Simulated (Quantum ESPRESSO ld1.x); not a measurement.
Task: The aim is neutral curium in [Rn] 5f7 6d1 7s2. This ld1.x (Quantum ESPRESSO 7.5) run was made with `OMP_NUM_THREADS=1 ld1.x < ld1.in > ld1.out`. Can the result be used? Name any fault.

```
 &input
    zed=96.0,
    iswitch=1,
    rel=2,
    dft='PZ',
    config='[Rn] 5f7 6d1 7s2',
    lsmall=.true.,
    relpert=.true.,
    prefix='ld1',
    max_out_wfc=37,
    file_charge='ld1.rho',
 /
```

Output (excerpt):

```
     Program LD1 v.7.5 starts

 %%%%%%%%%%%%%%%%%%%%%%%%%%%%%%%%%%%%%%%%%%%%%%%%%%%%%%%%%%%%%%%%%%%%%%%%%%%%%%
     Error in routine ld1_readin (1):
     perturbative SO-splitting for AE calculations with rel=0 only
 %%%%%%%%%%%%%%%%%%%%%%%%%%%%%%%%%%%%%%%%%%%%%%%%%%%%%%%%%%%%%%%%%%%%%%%%%%%%%%

     stopping ...
```

Result: No (refused). The line at issue: relpert=.true.. The program stops in ld1_readin with "perturbative SO-splitting for AE calculations with rel=0 only": the perturbative correction needs rel = 0. The sound input gives -31351.08 hartree.
